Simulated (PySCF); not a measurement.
## Small edits and their spectra

Starting compound: `c1cccc([SiH2]NC)n1`, C₆H₁₀N₂Si.

1H NMR (500 MHz, computed): δ 9.06 (d, 1H), 7.94 (m, 1H), 7.87 (m, 1H), 7.34 (m, 1H), 5.25 (s, 2H), 3.00 (s, 3H), -0.09 (br s, 1H). 13C{1H} NMR (computed): δ 169.6 (C), 155.2 (CH), 139.8 (CH), 135.2 (CH), 128.3 (CH), 32.8 (CH3).

- GIAO PBE0/pcSseg-1 shieldings
- GFN2-xTB structure
- program: PySCF
- rapidly exchanging positions averaged, isolated molecule, relativity neglected, one computed conformer

References, each an isolated molecule treated in the same way: TMS for 1H (σref 31.72), 13C (σref 186.93). Where no couplings were computed, multiplicities follow the n + 1 count of equivalent neighbours, and m marks all less simple cases (inequivalent or close neighbours, rings, F or P nearby). Shifts are as computed. Against solution values, carbons near 30 ppm lie about +3 ppm off and those near 130 ppm about +5 ppm. Of 1309 compounds with measured shifts, 239 miss one by over three times the rms of a fit or turn the order of signals round; such compounds aren't used in these exercises. OH and NH positions are gas-phase values without hydrogen bonding to other molecules.

(1) What are the spectra after this edit: H on Si replaced by CH3, giving `CN[Si@@H](C)c1ccccn1`?

(2) What are the spectra after this edit: ring CH replaced by N, giving `CN[SiH2]c1ncccn1`?

(3) What are the spectra after this edit: ring CH replaced by N, giving `CN[SiH2]c1cnccn1`?

(4) What are the spectra after this edit: C replaced by Si, giving `[SiH3]N[SiH2]c1ccccn1`?

Results:

(1) 1H NMR (500 MHz, computed): δ 8.99 (d, 1H), 7.85 (m, 1H), 7.61 (d, 1H), 7.36 (m, 1H), 5.44 (q, 1H), 2.95 (s, 3H), 1.63 (br s, 1H), 0.23 (d, 3H). 13C{1H} NMR (computed): δ 170.2 (C), 155.0 (CH), 139.6 (CH), 135.3 (CH), 128.1 (CH), 30.6 (CH3), 0.7 (CH3).

(2) 1H NMR (500 MHz, computed): δ 9.01 (d, 2H), 7.25 (t, 1H), 5.27 (s, 2H), 2.98 (s, 3H), 1.29 (br s, 1H). 13C{1H} NMR (computed): δ 182.7 (C), 161.1 (CH), 125.5 (CH), 31.3 (CH3).

(3) 1H NMR (500 MHz, computed): δ 9.24 (s, 1H), 8.92 (m, 1H), 8.79 (m, 1H), 5.34 (s, 2H), 2.95 (s, 3H), -0.12 (br s, 1H). 13C{1H} NMR (computed): δ 165.0 (C), 157.8 (CH), 150.6 (CH), 150.4 (CH), 32.8 (CH3).

(4) 1H NMR (500 MHz, computed): δ 9.08 (d, 1H), 7.92 (m, 1H), 7.73 (d, 1H), 7.45 (m, 1H), 5.36 (s, 2H), 4.91 (s, 3H), 1.41 (br s, 1H). 13C{1H} NMR (computed): δ 165.9 (C), 155.4 (CH), 140.0 (CH), 136.2 (CH), 128.7 (CH).

Cost: 5 timed runs behind this (PBE0/pcSseg-1 NMR shielding; inputs of 18 to 22 atoms) took 41 to 69 s of wall time each (median 61 s), on one thread of Arm Neoverse N1 or Arm Neoverse V1. The hosts were shared, so the times are rough.
